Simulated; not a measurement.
Reactions of CH$_{8}$GeOSSi (`CO[SiH2][S][GeH3]`).

Calculated with an electronic-structure code (gas phase, PBE0-D4/def2-TZVP geometries, no zero-point term in ΔE). CBS: MP2 limit from def2 TZ/QZ plus the TZ coupled-cluster correction, frozen cores. This one scheme is used for every species. DFT in def2-TZVPP. For Ge outer-core shells are correlated without core-valence functions, which leaves a few kJ/mol of doubt a bond. Scalar relativity is left out up to krypton. One conformer a species, not always the lowest.

| reaction | r2SCAN-D4 (kJ/mol) | PBE-D4 (kJ/mol) | CCSD(T)/CBS(def2) (kJ/mol) |
| --- | --- | --- | --- |
| `CO[SiH2][S][GeH3]` → `[SiH3][S][GeH3]` + `C=O` | 209 | 195 | 205 |
| `CO[SiH2][S][GeH3]` + `N[SiH2]F` → `CO[SiH2]N[SiH2]F` + `[SH][GeH3]` | 5 | 10 | 2 |
| `CO[SiH2][S][GeH3]` + H₂O → `O[SiH2][S][GeH3]` + CH₃OH | 0 | 0 | 4 |
| `CO[SiH2][S][GeH3]` + BH₃ → `B[SiH2]OC` + `[SH][GeH3]` | 90 | 83 | 95 |
| `CO[SiH2][S][GeH3]` + HCl → `Cl[SiH2][S][GeH3]` + CH₃OH | 2 | -4 | 3 |
| `CO[SiH2][S][GeH3]` + `SS` → `S[S][GeH3]` + `CO[SiH2]S` | 6 | 6 | 8 |
| `CO[SiH2][S][GeH3]` + `CC(=O)O` → `CO[SiH2]OC(C)=O` + `[SH][GeH3]` | -23 | -13 | -26 |

Largest T1 diagnostic: 0.015, for `C=O`.

Wall times of runs on species here: PBE0-D4/def2-TZVP vibrational analysis (14 runs), 0.8 s to 3.4 min each. They ran on 2 to 4 threads of various AMD EPYC, Arm Neoverse and Intel Xeon processors (where recorded), plus one NVIDIA H100 GPU for one of the runs. Some shared hosts and GPUs; development build.
